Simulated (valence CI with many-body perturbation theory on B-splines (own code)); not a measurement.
# Valence orbitals of Cn⁴⁷⁺

Method: valence CI with perturbative core correlation (CI+MBPT): five valence electrons over a frozen Dirac-Fock core [Kr] 4d10 4f14, a basis of 11 s, 11 p, 10 d, 8 f, 5 g, 2 h functions for each j, with the one-electron correlation potential Σ1, the two-electron term Σ2, the three-electron term Σ3, Breit, model QED; selected CI, second order for the rest, scaled by the run's own slope (own B-spline code, finite nucleus).

The last digits are not significant, and no measured levels were compared; by estimate large intervals hold to a few tenths of a per cent, small ones and those within an open d or f shell to about a per cent. The list stops below the first excitations out of the core. The start configuration was taken from a lighter ion of the sequence.

These are the spectroscopic orbitals of the CI (the correlating ones are not listed), shaped by the core and the other valence electrons. h is the expectation value of the core's Dirac-Fock operator, without the valence repulsion; Σ1 is computed up to l = 3 at one energy for each symmetry, that of its lowest orbital but kept below the first core excitation, so for empty shells it is not the orbital's own correlation shift; Breit and QED include the response of the core.

```
Orbital  h (hartree)  Σ1 (cm⁻¹)  Breit (cm⁻¹)  QED (cm⁻¹)  ⟨r⟩ (bohr)
  5s1/2      -94.548     -28699         26082       18379      0.4256
  6s1/2      -58.614     -10109         12036        8655      0.6891
  7s1/2      -40.012      -4918          6435        4742       1.016
  8s1/2      -29.074      -2831          3916        2901       1.404
  9s1/2      -22.086      -1795          2565        1906       1.854
 10s1/2      -17.348      -1215          1772        1320       2.366
  5p1/2      -90.361     -29719         39497        4144      0.4282
  6p1/2      -56.446     -10480         18332        1950      0.7000
  7p1/2      -38.757      -5183          9807        1088       1.033
  8p1/2      -28.284      -3009          6029         672       1.427
  9p1/2      -21.557      -1920          3976         444       1.884
 10p1/2      -16.977      -1305          2762         309       2.403
  5p3/2      -79.981     -20107         15716        4098      0.4875
  6p3/2      -51.312      -7985          7708        2035      0.7732
  7p3/2      -35.816      -4167          5236        1170       1.120
  8p3/2      -26.439      -2493          3286         736       1.529
  9p3/2      -20.323      -1622          2198         493       2.000
 10p3/2       -16.11      -1118          1543         347       2.534
  5d3/2      -73.648     -18875         13624        -498      0.4945
  6d3/2      -47.956      -7893          6849        -236      0.7938
  7d3/2       -33.83      -4263          4012        -134       1.153
  8d3/2      -25.167      -2602          2554       -83.3       1.574
  9d3/2       -19.46      -1716          1727       -55.6       2.057
  5d5/2      -71.872     -17087          9119         184      0.5088
  6d5/2      -47.038      -7282          4582         106      0.8106
  7d5/2      -33.289      -3958          2758        66.2       1.172
  8d5/2       -24.82      -2424          1753        43.7       1.597
  9d5/2      -19.224      -1602          1184        30.3       2.083
  5f5/2      -64.214     -15938          5194        -721      0.5133
  6f5/2      -43.061      -6998          2800        -380      0.8310
  7f5/2      -30.943      -3857          1670        -227       1.209
  8f5/2      -23.317      -2387          1081        -146       1.649
  5f7/2      -63.704     -15079          2838        -390      0.5188
  6f7/2      -42.786      -6598          1454        -203      0.8373
  7f7/2      -30.776      -3629           860        -120       1.216
  8f7/2      -23.207      -2244           549       -77.3       1.657
  5g7/2      -56.476                     1569        -215      0.5049
  6g7/2      -39.193                      825        -145      0.8393
  7g7/2       -28.68                      467       -95.2       1.233
  5g9/2      -56.378                      301        -111      0.5069
  6g9/2      -39.119                      122       -79.7      0.8419
  7g9/2      -28.628                     59.4       -52.8       1.236
  6h9/2        -37.6                                           0.7946
 6h11/2      -37.572                                           0.7956
```

Among the shells of the start configuration 5s2 5p3, Σ1 is largest in size for 5p1/2, where it is 0.15 % of h.

Lowest root of each symmetry, sizes in configuration state functions:

```json
{"J": "1/2", "Parity": "even", "Roots": "2", "Reference": "67", "Variational": "31601", "Second order": "384630", "Change by selected CI (cm⁻¹)": "-12244", "Change by second order (cm⁻¹)": "-31"}
{"J": "3/2", "Parity": "even", "Roots": "3", "Reference": "112", "Variational": "31995", "Second order": "792840", "Change by selected CI (cm⁻¹)": "-12302", "Change by second order (cm⁻¹)": "-52"}
{"J": "5/2", "Parity": "even", "Roots": "3", "Reference": "126", "Variational": "31991", "Second order": "1243149", "Change by selected CI (cm⁻¹)": "-12792", "Change by second order (cm⁻¹)": "-117"}
{"J": "1/2", "Parity": "odd", "Roots": "1", "Reference": "86", "Variational": "14164", "Second order": "421080", "Change by selected CI (cm⁻¹)": "-10967", "Change by second order (cm⁻¹)": "-23"}
{"J": "3/2", "Parity": "odd", "Roots": "3", "Reference": "147", "Variational": "29555", "Second order": "892167", "Change by selected CI (cm⁻¹)": "-10385", "Change by second order (cm⁻¹)": "-15"}
{"J": "5/2", "Parity": "odd", "Roots": "2", "Reference": "164", "Variational": "31995", "Second order": "1472959", "Change by selected CI (cm⁻¹)": "-9676", "Change by second order (cm⁻¹)": "-55"}
```

The run behind this took 2.4 min (wall time) on one thread of Intel Xeon Platinum 8259CL (Skylake/Cascade Lake). The host was shared, so the time is rough.
